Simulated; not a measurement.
Valence configurations of the polonium ion Po3+. Method: Dirac Kohn-Sham, PBE, spin-unpolarised, spherical densities, point nucleus; open shells are shared between the two j in proportion to 2j + 1; computed with a radial shooting solver on a logarithmic mesh with Libxc functionals. Energies are relative to [Hg] 6p1; eigenvalues in eV.

valence,E (eV),e(4f5/2),e(4f7/2),e(5d3/2),e(5d5/2),e(6p1/2)
[Hg] 6p1,0.000,-205.09,-199.12,-64.084,-60.593,-32.660
[Xe] 4f14 5d10 6s1 6p2,13.444,-206.83,-200.85,-65.656,-62.143,-33.550
[Xe] 4f14 5d9.5 6s2 6p1.5,16.282,-208.59,-202.61,-66.681,-63.119,-33.719
[Xe] 4f14 5d10 6p3,27.082,-208.53,-202.55,-67.187,-63.652,-34.411
[Xe] 4f13.5 5d10 6s2 6p1.5,88.134,-215.89,-209.83,-67.829,-64.171,-33.875
[Xe] 4f13.5 5d10 6s1.5 6p2,95.059,-216.75,-210.69,-68.608,-64.939,-34.313
[Xe] 4f13.5 5d10 6s1 6p2.5,102.03,-217.60,-211.54,-69.377,-65.698,-34.744
[Xe] 4f13.5 5d9 6s1 6p3.5,138.72,-224.64,-218.57,-74.514,-70.694,-36.757
[Xe] 4f13 5d10 6s2 6p2,181.14,-226.83,-220.69,-71.616,-67.791,-35.076
[Xe] 4f12.5 5d10 6s2 6p2.5,279.11,-237.92,-231.70,-75.445,-71.452,-36.262

NIST lists [Hg] 6p1 as the ground configuration; this level of theory agrees among the configurations tried. The energies are those of spherical spin-averaged densities, not of single terms.

Cost: 10 timed runs behind this needed 0.15 to 0.17 s of wall time each (median 0.16 s), on one thread (processor not recorded).
